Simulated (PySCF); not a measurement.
Calculation: B3LYP-D3(BJ)/def2-TZVP (PySCF). Isolated molecules, 0 K electronic values unless said otherwise. One relaxed conformer stands for a flexible species; it need not be the lowest. B3LYP has the VWN-RPA correlation part, as in Gaussian. Excitations are Tamm–Dancoff values on a coarser integration grid. The basis has no diffuse functions, so Rydberg states are missing or too high.

Reference species (SMILES): `O/C=C1/CO1` (H–O–C–C torsion 0°) (neutral, multiplicity 1).

```json
{
 "HOMO": "-6.04 eV",
 "S1 excitation (TDA)": "5.39 eV"
}
```

Changed species: `OC1=COC1` (H–O–C–C torsion 0°).

**Question.** Give the shifts of the HOMO and S1 excitation (TDA).

**Answer.** the HOMO rises by 0.36 eV, to -5.68 eV; the S1 excitation (TDA) drops by 0.59 eV, to 4.80 eV.
